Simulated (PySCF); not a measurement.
**Electron correlation in Ru²⁺ (ruthenium, charge +2)**

[Kr] 4d5 5p1, high-spin 7P determinant (an excited configuration). Computed with PySCF 2.14 in x2c-TZVPPall with one added diffuse shell each of s, p, d, f type (9s7p7d3f1g, 95 functions), with scalar relativity by spin-free X2C-1e. Frozen: [Kr]; 6 electrons correlated.

```json
{"level": "CCSD", "correlation energy (mhartree)": "-82.24"}
{"level": "(T)", "correlation energy (mhartree)": "-1.09"}
{"level": "CCSD(T)", "correlation energy (mhartree)": "-83.33"}
```

Diagnostics: T1 = 0.0054, D1 = 0.0180, largest double amplitude 0.028.

Cost of the coupled-cluster step: of the order of 12 core-seconds, for 6 correlated electrons.
